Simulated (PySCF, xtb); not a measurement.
Stepwise substitution at one centre (Sn OCH3-SH). Isolated molecules, 0 K electronic values unless said otherwise. One relaxed conformer stands for each flexible species; it need not be the lowest. Strings in code marks are SMILES.

Quantity: redistribution energy (mixed species minus the weighted end members), in kcal/mol.

Level 1: ωB97X-D3(BJ)/def2-TZVP // PBE0-D3(BJ)/def2-SVP (PySCF)
Level 2: M06-2X/6-31G* (LANL2DZ on Sn) // PBE0-D3(BJ)/def2-SVP (PySCF)
Level 3: PBE/6-31G* (LANL2DZ on Sn) // PBE0-D3(BJ)/def2-SVP (PySCF)
Level 4: GFN2-xTB (xtb)

| species | level 1 | level 2 | level 3 | level 4 |
|---|---|---|---|---|
| 3 of 4 OCH3 replaced by SH: `C[O][Sn]([SH])([SH])[SH]` | -0.94 | 0.25 | ? | -3.06 |
| 2 of 4 OCH3 replaced by SH: `C[O][Sn]([SH])([SH])[O]C` | -1.87 | -0.20 | -0.70 | -4.63 |
| 1 of 4 OCH3 replaced by SH: `C[O][Sn]([SH])([O]C)[O]C` | -0.83 | ? | ? | -2.86 |

Task: What belongs in the gaps?

Result: 
- 3 of 4 OCH3 replaced by SH: `C[O][Sn]([SH])([SH])[SH]`, level 3: -0.10
- 1 of 4 OCH3 replaced by SH: `C[O][Sn]([SH])([O]C)[O]C`, level 2: 0.54
- 1 of 4 OCH3 replaced by SH: `C[O][Sn]([SH])([O]C)[O]C`, level 3: 0.06
